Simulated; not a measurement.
Program: an electronic-structure code. Geometries: PBE0-D4/def2-TZVP. ΔE: electronic, gas phase. CCSD(T)/CBS is the MP2 limit (def2-TZVPP, def2-QZVPP) plus CCSD(T) − MP2 in def2-TZVPP, frozen cores. Functionals use def2-TZVPP. One conformer a species, not always the lowest.

Consider the substitution at a C–O bond: `COCCOC(C)=O` + `CCC(C)(C)O` → `CCC(C)(C)OC(C)=O` + `COCCO`.

`COCCOC(C)=O`:

```xyz
18

C    -2.949    0.183    0.399
O    -2.049    1.048    1.046
C    -0.766    1.050    0.480
C     0.079   -0.092    1.018
O     1.391   -0.046    0.458
C     1.558   -0.665   -0.723
C     2.974   -0.540   -1.194
O     0.679   -1.242   -1.303
H    -3.069    0.454   -0.657
H    -3.910    0.285    0.904
H    -2.634   -0.866    0.452
H    -0.816    0.986   -0.615
H    -0.297    2.002    0.745
H    -0.378   -1.058    0.795
H     0.211    0.011    2.095
H     3.648   -0.989   -0.462
H     3.244    0.514   -1.281
H     3.082   -1.035   -2.155
```

`CCC(C)(C)O`:

Z-matrix (Å, degrees):
```
C
C 1 1.518
H 1 1.093 2 112.0
H 1 1.093 2 112.0 3 -121.3
H 1 1.092 2 110.3 3 119.4
C 2 1.527 1 115.9 3 60.6
H 2 1.094 1 110.0 3 -61.0
H 2 1.094 1 110.0 3 -177.7
C 6 1.523 2 111.7 1 62.3
C 6 1.523 2 111.7 1 -62.3
O 6 1.427 2 103.8 1 180.0
H 9 1.094 6 110.3 2 175.1
H 9 1.092 6 110.3 2 55.6
H 9 1.092 6 111.8 2 -65.5
H 10 1.092 6 110.3 2 -55.6
H 10 1.094 6 110.3 2 -175.1
H 10 1.092 6 111.8 2 65.5
H 11 0.961 6 108.0 2 180.0
```

`CCC(C)(C)OC(C)=O`:

```xyz
23

C    -2.234   -0.386   -0.981
C    -1.561   -0.683    0.347
C    -0.036   -0.591    0.350
C     0.586   -1.506   -0.692
C     0.487   -0.891    1.744
O     0.215    0.805    0.018
C     1.455    1.290   -0.081
C     1.416    2.746   -0.444
O     2.465    0.660    0.090
H    -3.320   -0.395   -0.868
H    -1.945    0.598   -1.355
H    -1.980   -1.126   -1.743
H    -1.933    0.008    1.110
H    -1.827   -1.691    0.684
H     1.671   -1.512   -0.610
H     0.216   -2.524   -0.542
H     0.314   -1.192   -1.700
H     1.573   -0.816    1.783
H     0.055   -0.198    2.470
H     0.197   -1.905    2.029
H     2.428    3.142   -0.468
H     0.946    2.869   -1.422
H     0.812    3.297    0.279
```

`COCCO`:

Cartesian coordinates in Å:
```
C 0.994 1.263 -1.122
O 0.101 0.235 -0.793
C 0.269 -0.237 0.521
C -0.829 -1.235 0.785
O -2.103 -0.647 0.676
H 0.783 1.570 -2.147
H 2.037 0.923 -1.061
H 0.872 2.129 -0.457
H 0.198 0.597 1.235
H 1.256 -0.711 0.642
H -0.737 -1.622 1.802
H -0.722 -2.080 0.089
H -2.118 -0.184 -0.168
```

```csv
species,PBE-D4 energy (Eh)
`COCCOC(C)=O`,-421.90019
`CCC(C)(C)O`,-272.74059
`CCC(C)(C)OC(C)=O`,-425.29304
`COCCO`,-269.35023
```

**Question.** Work out ΔE.

**Answer.** ΔE = (-425.29304) + (-269.35023) − (-421.90019) − (-272.74059) = -0.00249 Eh = -1.6 kcal/mol. CCSD(T)/CBS gives -1.4 kcal/mol.

Largest T1 diagnostic among the species: 0.013.

In def2-TZVPP, CCSD(T) changes the Hartree–Fock value by −1.0 kcal/mol (the triples alone add −0.2 kcal/mol) and MP2 changes it by −1.4 kcal/mol. The D4 term adds −0.9 kcal/mol with B3LYP and −0.6 kcal/mol with PBE0; it sums over pairs of atoms, weighted by their polarisabilities, and B3LYP, whose exchange is more repulsive, gets the larger term.

B3LYP here is the variant with VWN-RPA as its local correlation; programs differ in this.

Wall times of runs on species here (13 to 23 atoms): PBE0-D4/def2-TZVPP single point (4 runs), 1.9 to 23 s each on 2 to 5 threads, plus one NVIDIA H100 GPU for 3 of the runs; PBE-D4/def2-TZVPP single point (4 runs), 2.4 to 25 s each on 2 to 5 threads, plus one NVIDIA H100 GPU for 3 of the runs; MP2/def2-QZVPP single point (4 runs), 4.3 to 22 s each on one NVIDIA H100 GPU, with 2 to 5 threads; PBE0-D4/def2-TZVP relaxation (4 runs), 8.5 to 72 s each on one NVIDIA H100 GPU, with 2 to 5 threads; CCSD(T)/def2-TZVPP single point (4 runs), 9 to 53 s each on one NVIDIA H100 GPU, with 2 to 5 threads. The processor was AMD EPYC 7R13. The hosts and some GPUs were shared, so the times are rough. The program was a development build.
